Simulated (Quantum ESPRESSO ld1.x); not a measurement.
Values are calculated unless marked as measured or tabulated.
Q: The aim is the thulium ion Tm3+ in [Xe] 4f12. What will ld1.x (Quantum ESPRESSO 7.5) do with this input?

```
 &input
    zed=69.0,
    iswitch=1,
    rel=0,
    lsd=1,
    dft='M06L',
    config='[Xe] 4f12',
    prefix='ld1',
    max_out_wfc=37,
    file_charge='ld1.rho',
 /
```

A: Refused. The program stops in ld1_setup with "meta-GGA not implemented for LSDA": ld1.x has meta-GGAs only without spin and for rel = 0 or 1.

Output (excerpt):

```
     Program LD1 v.7.5 starts

 %%%%%%%%%%%%%%%%%%%%%%%%%%%%%%%%%%%%%%%%%%%%%%%%%%%%%%%%%%%%%%%%%%%%%%%%%%%%%%
     Error in routine ld1_setup (2):
     meta-GGA not implemented for LSDA
 %%%%%%%%%%%%%%%%%%%%%%%%%%%%%%%%%%%%%%%%%%%%%%%%%%%%%%%%%%%%%%%%%%%%%%%%%%%%%%

     stopping ...
```

Run on one thread of a shared host, so times are rough (Intel(R) Xeon(R) Processor @ 2.60GHz): 0.45 s of CPU time, 0.49 s wall.
